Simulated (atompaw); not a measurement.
# Scattering properties, PAW (atompaw) potential for zirconium (Zr)

Zr (Z = 40), PAW, made with atompaw 4.2.0.5 (PBE, scalar-relativistic). Core [Ar] 3d10, reference 4s2 4p6 4d2.5 5s1.5 5p0. Waves: 4s (bound): rc 1.60 bohr; 5s (bound): rc 1.70 bohr; 4p (bound): rc 1.90 bohr; 5p (bound, empty): rc 3.00 bohr; 4d (bound): rc 3.00 bohr; 4d channel at 2.7 Ry: rc 3.00 bohr. Local part: bessel scheme, radius 2.20 bohr. Core correction: smooth core density matched at 2.85 bohr. Augmentation charge: sinc compensation charge, radius 2.55 bohr; PAW radius 3.00 bohr; waves and projectors: custom rrkj gramschmidtortho.

The phase is arctan(r·u′/u) with u = r·R(r), unwrapped; energies in Ry, scanned from -6 to 5 Ry. A pole is an energy at which the radial function vanishes at the test radius. The pseudo phase is shifted by a multiple of π to meet the all-electron one at the reference energy, and phase errors are pseudo minus all-electron; the curves can meet again beyond the range given. Levels narrower than the energy grid can be missing from the lists of poles.

For each channel, where are the poles, and over which energies does the pseudopotential scatter like the atom?

```tsv
channel	radius (bohr)	reference energy (Ry)	poles, all-electron	poles, pseudo	unbroken range about the reference energy with phases within 0.05 rad	phase error 1 Ry above the reference energy (rad)
s	3.02	-0.30	-3.90, 1.72	-3.90, 1.72	below 4.5	-0.000
p	3.02	-0.10	-2.25, 2.72	-2.25, 2.42	below 3.0	-0.029
d	3.02	-0.21	0.20, 4.60	0.33	-0.3 to 0.2	+0.092
```

Phases in the d channel:

```
E (Ry)  all-electron  pseudo
 -6.00         1.434   1.468
 -5.76         1.431   1.466
 -5.52         1.428   1.464
 -5.28         1.425   1.462
 -5.04         1.422   1.459
 -4.80         1.418   1.456
 -4.56         1.414   1.453
 -4.32         1.409   1.450
 -4.08         1.404   1.446
 -3.84         1.399   1.442
 -3.60         1.393   1.438
 -3.36         1.386   1.433
 -3.12         1.379   1.427
 -2.88         1.371   1.420
 -2.64         1.361   1.413
 -2.40         1.349   1.404
 -2.16         1.336   1.393
 -1.92         1.319   1.379
 -1.68         1.298   1.361
 -1.44         1.269   1.337
 -1.20         1.229   1.302
 -0.96         1.163   1.245
 -0.72         1.034   1.130
 -0.48         0.654   0.767
 -0.24        -0.716  -0.714
  0.00        -1.398  -1.366
  0.24        -1.591  -1.535
  0.48        -1.691  -1.619
  0.72        -1.767  -1.679
  0.96        -1.841  -1.736
  1.20        -1.932  -1.802
  1.44        -2.063  -1.897
  1.68        -2.291  -2.060
  1.92        -2.747  -2.423
  2.16        -3.473  -3.246
  2.40        -4.010  -3.974
  2.64        -4.274  -4.274
  2.88        -4.415  -4.412
  3.12        -4.502  -4.489
  3.36        -4.560  -4.539
  3.60        -4.603  -4.573
  3.84        -4.637  -4.598
  4.08        -4.664  -4.618
  4.32        -4.688  -4.633
  4.56        -4.709  -4.646
  4.80        -4.728  -4.656
```

Cost: the atompaw run behind this took 5.3 s of wall time on one thread (processor not recorded).
